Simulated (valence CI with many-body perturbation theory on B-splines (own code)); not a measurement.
**Lv LXVII: calculated level list**

Method: valence CI with perturbative core correlation (CI+MBPT): four valence electrons over a frozen Dirac-Fock core [Kr] 4d10, a basis of 8 s, 8 p, 9 d, 9 f, 6 g, 3 h, 2 i functions for each j, with the one-electron correlation potential Σ1 (screened to all orders), the two-electron term Σ2, the three-electron term Σ3, Breit, model QED; selected single and double excitations, second order for the rest (own B-spline code, finite nucleus).

The last digits are not significant, and no measured levels were compared; by estimate large intervals hold to a few tenths of a per cent, small ones and those within an open d or f shell to about a per cent. Only levels of the ground parity were solved; by the run's estimate the other parity begins above the list, which can be wrong where configurations are misplaced. The start configuration was taken from a lighter ion of the sequence.

Levels 1 to 45 of 62, with energies above the lowest level, (4f5/2^4) J=4. "Leading %" is the weight of the configuration and term that name the level; weights of strongly mixed levels are sums over their largest components and can fall short. In the jj column 3d3/2^4 stands for four electrons in 3d with j = 3/2. Lifetimes count E1, E2, E3, M1 and M2 decay at the calculated energies, and are blank where another channel may lead or the interval is too uncertain; long ones can be off by a factor of two.

```
No.  Configuration  Term   J  E (cm⁻¹)  Leading %  Second component  Lifetime               Leading jj
  1            4f4    3H   4         0         41       31 % 4f4 5I                     4f5/2^4 (98 %)
  2            4f4    3F   2     62038         40       16 % 4f4 3D    21.4 s           4f5/2^4 (99 %)
  3            4f4    3P   0    204490         61       23 % 4f4 5D   79.0 ms           4f5/2^4 (99 %)
  4            4f4    5I   5    387860         62       30 % 4f4 3H    534 ns     4f5/2^3 4f7/2 (99 %)
  5            4f4    5I   4    421340         38       20 % 4f4 3F    709 ns     4f5/2^3 4f7/2 (98 %)
  6            4f4    5F   1    439370         55       37 % 4f4 3D   1.06 μs     4f5/2^3 4f7/2 (99 %)
  7            4f4    3K   6    446270         43       20 % 4f4 5I    336 μs     4f5/2^3 4f7/2 (97 %)
  8            4f4    3L   7    451540         39       32 % 4f4 3K    614 ms     4f5/2^3 4f7/2 (99 %)
  9            4f4    3M   8    455070         36       28 % 4f4 1L    3.57 s     4f5/2^3 4f7/2 (99 %)
 10            4f4    3G   3    455640         48       19 % 4f4 3F   1.75 μs    4f5/2^3 4f7/2 (100 %)
 11            4f4    5G   2    460540         37       18 % 4f4 3D   1.23 μs     4f5/2^3 4f7/2 (99 %)
 12            4f4    3F   3    469810         36       34 % 4f4 5G    536 ns    4f5/2^3 4f7/2 (100 %)
 13            4f4    3P   2    487280         30       22 % 4f4 1D   3.52 μs     4f5/2^3 4f7/2 (98 %)
 14            4f4    3I   5    509690         25       24 % 4f4 1H   9.40 μs     4f5/2^3 4f7/2 (99 %)
 15            4f4    3F   4    547570         30       27 % 4f4 1G   13.8 μs     4f5/2^3 4f7/2 (99 %)
 16            4f4    5D   1    580330         54       46 % 4f4 3P    758 ns     4f5/2^3 4f7/2 (99 %)
 17            4f4    3H   6    611370         28       26 % 4f4 1I    190 μs     4f5/2^3 4f7/2 (98 %)
 18            4f4    3G   4    615220         26       21 % 4f4 3H   15.5 μs     4f5/2^3 4f7/2 (96 %)
 19            4f4    3F   3    651990         29       19 % 4f4 3D   40.9 μs     4f5/2^3 4f7/2 (96 %)
 20            4f4    3H   5    653350         28       24 % 4f4 3G               4f5/2^3 4f7/2 (94 %)
 21            4f4    5D   2    655070         25       21 % 4f4 3P   8.93 μs     4f5/2^3 4f7/2 (95 %)
 22            4f4    5I   6    807120         66       19 % 4f4 3K    305 ns   4f5/2^2 4f7/2^2 (98 %)
 23            4f4    5I   7    841680         43       31 % 4f4 3L    574 ns   4f5/2^2 4f7/2^2 (98 %)
 24            4f4    3M   8    853630         39       35 % 4f4 3K    628 ns   4f5/2^2 4f7/2^2 (98 %)
 25            4f4    5I   5    862860         23       21 % 4f4 3G    406 ns   4f5/2^2 4f7/2^2 (98 %)
 26            4f4    3H   4    863040         24       22 % 4f4 5F    317 ns   4f5/2^2 4f7/2^2 (99 %)
 27            4f4    5F   2    873840         62       31 % 4f4 1D    384 ns   4f5/2^2 4f7/2^2 (99 %)
 28            4f4    3G   3    878660         42       28 % 4f4 5F    409 ns  4f5/2^2 4f7/2^2 (100 %)
 29            4f4    3P   1    891490         62       27 % 4f4 5F    577 ns   4f5/2^2 4f7/2^2 (99 %)
 30            4f4    3M   9    891550         74       26 % 4f4 3L    914 ns  4f5/2^2 4f7/2^2 (100 %)
 31            4f4    5S   2    893930         44       20 % 4f4 1D    456 ns   4f5/2^2 4f7/2^2 (98 %)
 32            4f4    3L   8    899760         57       36 % 4f4 1L   1.93 μs   4f5/2^2 4f7/2^2 (99 %)
 33            4f4    3F   4    905920         40       22 % 4f4 5F    601 ns   4f5/2^2 4f7/2^2 (99 %)
 34            4f4    3I   6    916400         39       34 % 4f4 3H   1.02 μs   4f5/2^2 4f7/2^2 (99 %)
 35            4f4    3P   0    917320         89       10 % 4f4 5D             4f5/2^2 4f7/2^2 (99 %)
 36            4f4    5G   4    919160         43       15 % 4f4 1G    419 ns   4f5/2^2 4f7/2^2 (96 %)
 37            4f4    3H   5    919250         33       30 % 4f4 3I    858 ns   4f5/2^2 4f7/2^2 (98 %)
 38            4f4    3F   2    920690         37       30 % 4f4 5G    434 ns   4f5/2^2 4f7/2^2 (99 %)
 39            4f4    3I   7    929100         33       31 % 4f4 1K   1.43 μs   4f5/2^2 4f7/2^2 (99 %)
 40            4f4    3F   3    929600         35       35 % 4f4 3D    870 ns   4f5/2^2 4f7/2^2 (98 %)
 41            4f4    1I   6    939110         33       27 % 4f4 3I   1.37 μs   4f5/2^2 4f7/2^2 (98 %)
 42            4f4    1N  10    950840         62       38 % 4f4 3M    668 μs   4f5/2^2 4f7/2^2 (99 %)
 43            4f4    3H   4    968320         40       30 % 4f4 3F    691 ns  4f5/2^2 4f7/2^2 (100 %)
 44            4f4    3H   5    972010         32       20 % 4f4 3I   1.07 μs   4f5/2^2 4f7/2^2 (96 %)
 45            4f4    3K   6    980150         42       26 % 4f4 3H    764 ns   4f5/2^2 4f7/2^2 (98 %)
```

Where two levels of one J and parity lie close, their mixing, g and order are uncertain.

The ionisation energy to 4f3 4I°_9/2 of the next ion comes out as 4542.7 eV. All 62 levels together are meant to be complete up to 1198400 cm⁻¹.

Cost: a run of the calculation behind this needed 4.7 min on one thread of Intel Xeon Platinum 8375C (Ice Lake). The host was shared, so the time is rough.
